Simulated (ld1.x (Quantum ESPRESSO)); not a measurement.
Cm (Z = 96), TM semilocal: configuration errors across variants

| Quantity | Value |
| --- | --- |
| Element | curium |
| Generator | ld1.x (Quantum ESPRESSO) 7.5 |
| Type | norm-conserving Troullier–Martins (semilocal form) |
| Functional | LDA (PZ) |
| Relativity | scalar-relativistic |
| Frozen core | [Xe] 4f14 5d10 6s2 |
| Valence charge | 16 |
| Reference configuration | 5f7 6p6 6d1 7s1.5 7p0 (charge +0.5) |
| Partial waves | 7s (bound): rc 3.00 bohr; 6p (bound): rc 1.70 bohr; 6d (bound): rc 2.65 bohr; 5f (bound): rc 1.30 bohr |
| Local potential | the f channel |
| Core correction | none |

All-electron excitation energies from the reference (eV): (1) 5f7 6p6 6d1 7s2 7p0 -3.007; (2) 5f7 6p6 6d1 7s1 7p0 4.379; (3) 5f7 6p6 6d1 7s0 7p0 17.525; (4) 5f7 6p6 6d2 7s0 7p0 6.575; (5) 5f7 6p5 6d1 7s2 7p0 27.784; (6) 5f7 6p6 6d0 7s0 7p0 36.519; (7) 5f7 6p6 6d1 7s1.5 7p0 spin -7.027; (8) 5f7 6p6 6d1 7s2 7p0 spin -9.758.

Spin tests fill each open shell by Hund’s rule, majority spin first.

A semilocal file is local in each channel, so a ghost entry of none says nothing of the separable form that plane-wave codes build from it.

Tests that are not counted but printed errors over 1 eV. “base”: 5f7 6p6 6d1 7s1 7p1 (solver errors, printed error -23.1 eV). “wave 5f (bound): rc 1.30 bohr becomes 5f (bound): rc 1.02 bohr”: 5f7 6p6 6d1 7s1 7p1 (pseudo-atom not self-consistent, printed error -14.5 eV). “wave 5f (bound): rc 1.30 bohr becomes 5f (bound): rc 1.12 bohr”: 5f7 6p6 6d1 7s1 7p1 (pseudo-atom not self-consistent, printed error -14.5 eV). “wave 5f (bound): rc 1.30 bohr becomes 5f (bound): rc 1.26 bohr”: 5f7 6p6 6d1 7s1 7p1 (pseudo-atom not self-consistent, printed error -28.2 eV). “wave 5f (bound): rc 1.30 bohr becomes 5f (bound): rc 1.36 bohr”: 5f7 6p6 6d1 7s1 7p1 (solver errors, printed error -23.1 eV).

Errors AE − PS in meV (a dash: test not solved or not reliable):

```csv
change,(1),(2),(3),(4),(5),(6),(7),(8),bound ghosts
base,+2.0,-2.7,-15,-17,-66,-5.4,+8800,+8819,none
wave 5f (bound): rc 1.30 bohr becomes 5f (bound): rc 1.02 bohr,+1.9,-2.6,-15,-17,-67,-5.6,+8768,+8787,none
wave 5f (bound): rc 1.30 bohr becomes 5f (bound): rc 1.12 bohr,+1.9,-2.7,-15,-17,-67,-5.6,+8786,+8805,none
wave 5f (bound): rc 1.30 bohr becomes 5f (bound): rc 1.26 bohr,+1.9,-2.7,-15,-17,-66,-5.5,+8799,+8818,none
wave 5f (bound): rc 1.30 bohr becomes 5f (bound): rc 1.36 bohr,+1.9,-2.6,-15,-17,-66,-5.4,+8796,+8815,none
wave 5f (bound): rc 1.30 bohr becomes 5f (bound): rc 1.50 bohr,+2.0,-2.6,-15,-17,-66,-4.8,+8757,+8776,none
wave 5f (bound): rc 1.30 bohr becomes 5f (bound): rc 1.70 bohr,+1.9,-2.7,-15,-17,-67,-4.1,+8605,+8623,none
wave 5f (bound): rc 1.30 bohr becomes 5f (bound): rc 1.80 bohr,+1.9,-2.7,-15,-17,-68,-3.5,+8496,+8515,none
wave 5f (bound): rc 1.30 bohr becomes 5f (bound): rc 1.96 bohr,+1.9,-2.6,-15,-17,-70,-2.4,+8268,+8285,none
```

Task: Give the same row for: wave 5f (bound): rc 1.30 bohr becomes 5f (bound): rc 0.84 bohr.

Result: +2.0, -2.6, -15, -17, -67, -5.5, +8708, +8726; bound ghosts: none. Not counted: 5f7 6p6 6d1 7s1 7p1 (pseudo-atom not self-consistent, printed error -13.9 eV).

Time and hardware: 10 timed runs behind this needed 2.6 to 4 s of wall time each (median 3.2 s), on one thread (processor not recorded).
